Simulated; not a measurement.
Reactions of `C[SiH](O)F`.

Program: an electronic-structure code. Geometries: PBE0-D4/def2-TZVP. ΔE: electronic, gas phase. CCSD(T)/CBS adds triple-zeta CCSD(T) − MP2 to the extrapolated MP2 energy (def2 sets, frozen cores). This one scheme is used for every species, atoms too. Open shells (•) are unrestricted, without spin–orbit coupling. Spin–orbit coupling would lower the free atoms: a little for F. For Br, Se outer-core shells are correlated without core-valence functions, so the limit isn't a true one: a few kJ/mol of doubt a bond, and 10 to 20 or more in all where bonds break to atoms. Scalar relativity is left out up to krypton. Each species was taken in one conformer, which may not be the lowest.

```csv
reaction,CCSD(T)/CBS(def2) (kJ/mol)
`C[SiH](O)F` + `F[C](F)F`• → `[CH2][SiH](O)F`• + `FC(F)F`,?
`C[SiH](O)F` + `CO[Si](C)(F)[SeH]` → `CO[Si](C)(O)F` + `C[SiH](F)[SeH]`,-11
`C[SiH](O)F` → F• + `C[SiH]O`•,?
`C[SiH](O)F` + `[OH]`• → `C[SiH]([O])F`• + H₂O,6
`C[SiH](O)F` → CH₃OH + `F[SiH]`,?
`C[SiH](O)F` → `[CH3]`• + `O[SiH]F`•,421
`C[SiH](O)F` + H• → `[CH2][SiH](O)F`• + H₂,-4
`C[SiH](O)F` + HBr → `C[SiH](F)Br` + H₂O,6
`C[SiH](O)F` + HCl → `C[SiH](F)Cl` + H₂O,2
`C[SiH](O)F` + CH₃NH₂ → `CN[SiH](C)O` + H–F,88
```

Task: Fill in the missing values. (Estimate.)

Result: Computed: `C[SiH](O)F` + `F[C](F)F`• → `[CH2][SiH](O)F`• + `FC(F)F`: -22.7 kJ/mol; `C[SiH](O)F` → F• + `C[SiH]O`•: +689.5 kJ/mol; `C[SiH](O)F` → CH₃OH + `F[SiH]`: +426.9 kJ/mol.

Largest T1 diagnostic: 0.017, for `C[SiH]([O])F`•.

Wall times of runs on species here (2 to 14 atoms): PBE0-D4/def2-TZVP relaxation (23 runs), 0.15 to 66 s each on 2 to 4 threads, plus one NVIDIA H100 GPU for 2 of the runs; PBE0-D4/def2-TZVP vibrational analysis (21 runs), 0.15 s to 3.7 min each on 2 to 4 threads. They ran on various AMD EPYC, Arm Neoverse and Intel Xeon processors (where recorded). Some hosts and some GPUs were shared, so the times are rough. The program was a development build.
